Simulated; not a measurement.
Values are calculated unless marked as measured or tabulated.
All-electron atom: Ga2+ in [Ar] 3d9 4s1 5s1 (not the ground configuration). Code: a radial shooting solver on a logarithmic mesh with Libxc functionals. Model: scalar-relativistic Kohn-Sham, PBE, spin-polarised, spherical densities, point nucleus; open shells are filled with parallel spins first.

Local quantities along the radius. ELF = 1/(1 + alpha^2) is the electron localisation function; alpha = (tau - tau_W)/tau_unif compares the Pauli kinetic energy density with that of the uniform gas (summed over spins); 4 pi r^2 rho is in e/bohr; r v_xc is r times the local exchange-correlation potential of spin up (hartree bohr). tau is taken from the large components.

r (bohr),ELF,alpha,4 pi r^2 rho,r v_xc
0.003854,1.000,0.01973,3.396,-0.1367
0.005099,1.000,0.02162,5.423,-0.1647
0.006801,0.999,0.02476,8.552,-0.2007
0.009071,0.999,0.02993,13.02,-0.2446
0.0121,0.999,0.03876,18.93,-0.2962
0.01614,0.997,0.05488,25.88,-0.3538
0.02152,0.992,0.08719,32.65,-0.4133
0.02848,0.976,0.1567,37.13,-0.4663
0.03798,0.900,0.3334,37.65,-0.5068
0.05065,0.625,0.7742,34.18,-0.5284
0.06756,0.320,1.458,30.66,-0.5376
0.09011,0.345,1.376,32.67,-0.5963
0.1202,0.637,0.7555,40.17,-0.7506
0.159,0.799,0.5023,43.87,-0.8620
0.2121,0.708,0.6417,35.98,-0.8732
0.2829,0.293,1.554,23.76,-0.7975
0.3773,0.300,1.527,21.58,-0.8709
0.5032,0.684,0.6803,26.13,-1.092
0.6712,0.771,0.5446,23.26,-1.159
0.8952,0.625,0.7752,13.28,-1.048
1.184,0.317,1.469,5.551,-0.8730
1.58,0.208,1.949,2.089,-0.7549
2.107,0.195,2.029,0.7650,-0.6229
2.81,0.017,7.537,0.2895,-0.4204
3.748,0.498,1.004,0.3408,-0.6834
4.999,0.995,0.07371,0.2645,-0.6421
6.615,1.000,0.01201,0.06882,-0.4900
8.822,1.000,0.002772,0.004930,-0.3218

On this mesh the ELF has minima near r = 0.078, 0.33, 1.6, 2.8 bohr, which separate the shells, and maxima near 0.16 (0.80), 0.67 (0.77), 1.8 (0.24).

Cost: the run behind this took 0.25 s on one thread (processor not recorded).
